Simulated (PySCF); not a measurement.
Isomers of C2H5NSSi, one GFN2-xTB conformer each. Single-point energies are computed at CAM-B3LYP/def2-SVPD (PySCF, gas phase, no added dispersion term), electronic only.

| SMILES | GFN2-xTB relative energy (kcal/mol) |
| --- | --- |
| C1=N[SiH2]SC1 | 0.0 |
| N#CCS[SiH3] | 27.4 |

Conformers: `[N:1]#[C:2][CH2:3][S:4][SiH3:5]` with C2–C3–S4–Si5 61°.

What does CAM-B3LYP/def2-SVPD give for the same structures?

| SMILES | CAM-B3LYP/def2-SVPD E (Eh) | CAM-B3LYP/def2-SVPD (kcal/mol) | GFN2-xTB (kcal/mol) | point group |
| --- | --- | --- | --- | --- |
| C1=N[SiH2]SC1 | -821.31783 | 0.0 | 0.0 | Cs |
| N#CCS[SiH3] | -821.28181 | 22.6 | 27.4 | C1 |

Both levels put the same isomer lowest. As drawn, the lower has a C=N bond, which the higher lacks; the higher has a C≡N group, which the lower lacks.

Which frontier levels, dipoles and rotational constants go with these structures?

```csv
SMILES,"HOMO (eV, CAM-B3LYP/def2-SVPD)",LUMO (eV),dipole (D),"A, B, C (MHz)"
C1=N[SiH2]SC1,-8.23,0.35,1.31,"4469, 4041, 2208"
N#CCS[SiH3],-8.82,0.41,3.03,"4746, 2186, 1647"
```

Of two timed runs behind this (TDDFT CAM-B3LYP/def2-SVPD; inputs of 10 atoms), the shorter needed 46 s of wall time and the longer 52 s, on one thread of AMD EPYC or Intel Xeon at 2.5 GHz. The hosts were shared with other jobs, which can slow a run.
